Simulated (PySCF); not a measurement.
Ga(H)2(F)(NH3) (FGaH5N), SMILES N.[GaH2][F] (of its parts, which are bonded in the computed structure), neutral, multiplicity 1. Atoms are numbered in the order given.

```xyz
8

Ga    -0.3978     0.3366     0.0000
H     -1.0703     0.5315     1.4074
H     -1.0703     0.5315    -1.4074
F      1.3570     0.7295     0.0000
N      0.1753    -1.7128     0.0000
H     -0.0791    -2.2495    -0.8282
H     -0.0791    -2.2495     0.8282
H      1.1896    -1.5759     0.0000
```
Charge 0, spin multiplicity 1.

Geometry optimised at PBE0-D3(BJ)/def2-SVP.

Computed with PBE0-D3(BJ)/def2-SVP in PySCF 2.14.0.

Frequencies are harmonic and unscaled.

Computed harmonic wavenumbers and intensities:
| mode | ν (cm⁻¹) | IR (km/mol) | Raman (Å⁴/amu) | depolarisation | moving atoms (share of kinetic energy) |
|---|---|---|---|---|---|
| 1 | 142 | 0.0 | 0.0 | – | H 96 % |
| 2 | 161 | 19.3 | 0.7 | 0.72 | F 46 %, N 22 %, H 21 %, Ga 12 % |
| 3 | 353 | 21.7 | 1.0 | 0.16 | N 63 %, Ga 21 %, H 16 % |
| 4 | 380 | 3.6 | 6.0 | 0.75 | H 99 % |
| 5 | 527 | 44.3 | 14.7 | 0.75 | H 91 % |
| 6 | 580 | 4.9 | 3.0 | 0.54 | H 67 %, F 16 %, N 14 % |
| 7 | 647 | 75.6 | 3.3 | 0.29 | F 65 %, Ga 19 %, H 15 % |
| 8 | 665 | 89.4 | 7.1 | 0.75 | H 83 %, N 13 % |
| 9 | 710 | 216.7 | 5.7 | 0.71 | H 95 % |
| 10 | 755 | 146.1 | 13.5 | 0.75 | H 96 % |
| 11 | 1166 | 186.3 | 0.1 | 0.63 | H 83 %, N 17 % |
| 12 | 1608 | 27.4 | 7.2 | 0.74 | H 95 % |
| 13 | 1633 | 21.6 | 6.3 | 0.75 | H 95 % |
| 14 | 1963 | 317.5 | 38.9 | 0.75 | H 98 % |
| 15 | 1972 | 75.3 | 225.6 | 0.12 | H 100 % |
| 16 | 3486 | 25.5 | 82.0 | 0.00 | H 98 % |
| 17 | 3618 | 68.1 | 36.0 | 0.56 | H 92 %, N 8 % |
| 18 | 3650 | 52.0 | 44.7 | 0.75 | H 92 %, N 8 % |
